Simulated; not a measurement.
Reactions of C2H7BO2 (`COB(C)O`).

Calculated with an electronic-structure code (gas phase, PBE0-D4/def2-TZVP geometries, no zero-point term in ΔE). CBS: MP2 limit from def2 TZ/QZ plus the TZ coupled-cluster correction, frozen cores. This one scheme is used for every species. Functionals use def2-TZVPP. B3LYP here is the variant with VWN-RPA as its local correlation; programs differ in this. For Br, Se outer-core shells are correlated without core-valence functions, which leaves a few kJ/mol of doubt a bond. Scalar relativity is left out up to krypton. Each species was taken in one conformer, which may not be the lowest.

```
                                                                 reaction  B3LYP-D4 (eV)
                                   `COB(C)O` + H₂Se → `COB(C)[SeH]` + H₂O           0.69
                   `COB(C)O` + `[SH][Zn][SH]` → `C[S][Zn][SH]` + `CB(O)O`          -0.15
                  `COB(C)O` + `CB[CH2][AlH2]` → `CO[B](C)[AlH2]` + `CBCO`           3.14
                                            `COB(C)O` + H₂ → `COBO` + CH₄          -0.26
                        `COB(C)O` + `ClB(Br)Br` → `COB(O)Br` + `CB(Cl)Br`          -0.19
                      `COB(C)O` + `COC(C)(O)F` → `COB(O)OC` + `CC(C)(O)F`          -1.18
`COB(C)O` + `O[SiH](S)[SiH2][SiH3]` → `CB(O)[SiH2][SiH3]` + `CO[SiH](O)S`           0.46
                                                      `COB(C)O` → `BCOCO`           4.26
                              `COB(C)O` + `N=CSCO` → `CB(O)SCO` + `COC=N`           0.52
                                   `COB(C)O` + CH₃NH₂ → `CNB(C)O` + CH₃OH           0.28
```

(1) Give the CCSD(T)/CBS values in the same order. (An estimate is asked.)

Largest T1 diagnostic: 0.014, for `[SH][Zn][SH]`.

Answers

(1) The calculation gave: 0.57, -0.19, 3.22, -0.23, -0.19, -1.20, 0.43, 4.31, 0.51, 0.27 eV.

Wall times of runs on species here (2 to 14 atoms): PBE0-D4/def2-TZVPP single point (29 runs), 0.05 to 6 s each on 2 to 4 threads, plus one NVIDIA H100 GPU for 2 of the runs; PBE0-D4/def2-TZVP vibrational analysis (21 runs), 0.15 s to 3.3 min each on 2 to 4 threads. They ran on various AMD EPYC, Arm Neoverse and Intel Xeon processors (where recorded). Some hosts and some GPUs were shared, so the times are rough. The program was a development build.
